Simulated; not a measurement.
Values are calculated unless marked as measured or tabulated.
Ionisation ladder of gallium, from Ga22+ to Ga30+. Each ion is in the ground configuration listed by NIST, and IE = E(next ion) - E(this ion), with E = 0 for the bare nucleus. Level of theory: non-relativistic Kohn-Sham, PBE, spin-polarised, spherical densities, point nucleus; open shells are filled with parallel spins first (a radial shooting solver on a logarithmic mesh with Libxc functionals).

species,configuration,E (hartree),"IE, Delta-SCF (eV)",-e(HOMO) (eV),HOMO,"IE, NIST (eV)",kind,error (eV)
Ga22+,[He] 2s2 2p5,-1591.91578,2124.5,2066.4,2p down,2129,semi-emp.,-4.5
Ga23+,[He] 2s2 2p4,-1513.84078,2240.0,2182.6,2p down,2258,semi-emp.,-18.0
Ga24+,[He] 2s2 2p3,-1431.52047,2399.7,2337.4,2p up,2391,semi-emp.,+8.7
Ga25+,[He] 2s2 2p2,-1343.33489,2524.4,2462.0,2p up,2544,semi-emp.,-19.5
Ga26+,[He] 2s2 2p1,-1250.56552,2648.2,2586.6,2p up,2683,semi-emp.,-34.8
Ga27+,[He] 2s2,-1153.24677,2822.4,2775.9,2s,2868,semi-emp.,-45.6
Ga28+,[He] 2s1,-1049.52626,2942.5,2895.6,2s up,2984.4,theory,-41.9
Ga29+,[He],-941.39195,12546.9,12357.8,1s,12696.6,theory,-149.7
Ga30+,1s1,-480.30349,13069.7,12877.2,1s up,13239.5,theory,-169.8

Reference values: NIST Atomic Spectra Database (exp. = measured, semi-emp. = semi-empirical, theory = theoretical value adopted there). The ionisation energy per charge of the ion left behind rises most, in proportion, at Ga29+ ([He]), from 101.46 to 418.23 eV. Against the entries that are not theoretical the mean signed error is -0.7 % and the largest -1.6 %. Relativity is left out here; it binds the outer s electron of Ga30+ more strongly by about 180 eV or 1.3 % (one-electron estimate). Open shells are spherical and high-spin; term and fine-structure splittings are not resolved.

Cost: 9 timed runs behind this needed 0.02 to 0.06 s of wall time each (median 0.05 s), on one thread (processor not recorded).
